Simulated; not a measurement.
Exchange energies: the exact (Fock) value of the Kohn-Sham orbitals and density-functional approximations, as 100 (|E| - |E exact|)/|E exact|, negative where the magnitude is too small. Species: No [Rn] 5f14 7s2; As [Ar] 3d10 4s2 4p3. Method: non-relativistic Kohn-Sham, PBE, spin-polarised, spherical densities, point nucleus; computed with a radial shooting solver on a logarithmic mesh with Libxc functionals. Every spin shell is full or empty, so the densities are truly spherical. Functionals are evaluated on that one density, not self-consistently.

functional             No        As
exact (hartree)  -511.719  -81.3857
LDA                 -3.36     -5.61
PBE                 -0.29     -0.29
PBEsol              -1.58     -2.48
RPBE                -0.19     -0.01
OPTX                +2.22     +0.92
SOGGA               -1.59     -2.50
G96                 +0.52     +0.43
TPSS                -0.45     +0.05
revTPSS             -0.85     -0.67

Cost: of two timed runs behind this, the shorter needed 0.29 s of wall time and the longer 0.51 s, on one thread (processor not recorded).
